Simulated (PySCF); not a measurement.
NMR parameters of GaH2Ph

GaH2Ph, C6H7Ga, point group C2v.

Geometry:
```
atom   x (Å)   y (Å)   z (Å)
 Ga1   1.399   2.329  -0.008
  H2   2.292   2.692   1.234
  H3   1.289   3.280  -1.255
  C4   0.396   0.653  -0.002
  C5   0.464  -0.229   1.092
  C6  -0.254  -1.423   1.102
  C7  -1.058  -1.759   0.013
  C8  -1.141  -0.901  -1.084
  C9  -0.420   0.292  -1.088
 H10   1.091   0.022   1.954
 H11  -0.189  -2.095   1.962
 H12  -1.622  -2.695   0.018
 H13  -1.770  -1.164  -1.938
 H14  -0.495   0.955  -1.956
```

GIAO calculations in PySCF on the PBE0-D3(BJ)/def2-SVP structure: isolated species, non-relativistic, equivalent atoms averaged; basis pcSseg-1 (pcSseg-2 on Ga).

Question: Give the isotropic shieldings (ppm) with B3LYP, PBE, PBE0.

Answer: 
```tsv
atoms	environment	B3LYP	PBE	PBE0
Ga1	Ga bonded to C, 2 H	1134	1081	1178
C4	carbon bonded to 2 C, Ga	23.4	27.5	32.3
C5/C9	carbon bonded to 2 C, H	34.2	38.3	39.8
C7	carbon bonded to 2 C, H	41.3	45.1	46.9
C6/C8	carbon bonded to 2 C, H	45.3	48.6	51.0
H10/H14	hydrogen on a carbon bonded to 2 C	23.47	23.24	23.22
H12	hydrogen on a carbon bonded to 2 C	23.89	23.69	23.63
H11/H13	hydrogen on a carbon bonded to 2 C	23.94	23.71	23.69
H2/H3	hydrogen on a Ga bonded to C	24.98	24.51	24.90
HOMO–LUMO gap (eV)	–	5.21	3.94	5.67
```

Question: And the chemical shifts, against references computed in the same way?

Answer: 
```csv
atoms,"nucleus, reference",B3LYP,PBE,PBE0
Ga1,"71Ga, [Ga(H2O)6]3+",665,666,639
C4,"13C, TMS",155.8,152.6,152.1
C5/C9,"13C, TMS",145.0,141.8,144.7
C7,"13C, TMS",137.9,135.0,137.5
C6/C8,"13C, TMS",133.9,131.5,133.5
H10/H14,"1H, TMS",7.91,7.95,8.05
H12,"1H, TMS",7.49,7.51,7.63
H11/H13,"1H, TMS",7.44,7.49,7.58
H2/H3,"1H, TMS",6.40,6.69,6.37
```

Question: Which part of the shielding of Ga1 depends on the functional?

Answer: Diamagnetic: B3LYP 2640, PBE 2640, PBE0 2640 ppm; paramagnetic: B3LYP -1506, PBE -1559, PBE0 -1462 ppm. The diamagnetic part, set mainly by inner electrons, hardly moves; the paramagnetic part goes with low-lying magnetically allowed excitations and carries the spread.

Question: What couplings does PBE/pcJ-1 (pcSseg-1 on Ga) (without the spin–dipole term) give?

Answer: 1J(C5,H10) = 154.3, 1J(C6,H11) = 153.2, 1J(C7,H12) = 152.8, 1J(C6,C7) = 54.3, 1J(C5,C6) = 52.3, 1J(C4,C5) = 45.6, 2J(H2,H3) = 38.2, 2J(H2,C4) = 19.5, 2J(C4,H10) = 5.5, 2J(C6,H10) = 2.9, 2J(C7,H11) = 2.3, 2J(C5,H11) = 2.2, 3J(C5,C8) = 9.7, 3J(C5,H14) = 8.6 Hz (averaged over equivalent pairs; isotopes 13C, 1H).

Relativistic effects, spin–orbit coupling among them, are left out; they matter for Ga and for the light atoms bonded to it.

Wall-clock times with 14 atoms in the input: B3LYP/pcSseg-1 Ga:pcSseg-2 NMR shielding, 50 s; PBE/pcSseg-1 Ga:pcSseg-2 NMR shielding, 64 s; PBE0/pcSseg-1 Ga:pcSseg-2 NMR shielding, 68 s; PBE/pcJ-1 Ga:pcSseg-1 indirect spin-spin coupling, 74 s. They ran on one thread of Arm Neoverse N1. The times give a sense of scale, and aren't a controlled comparison. The hosts were shared with other jobs.
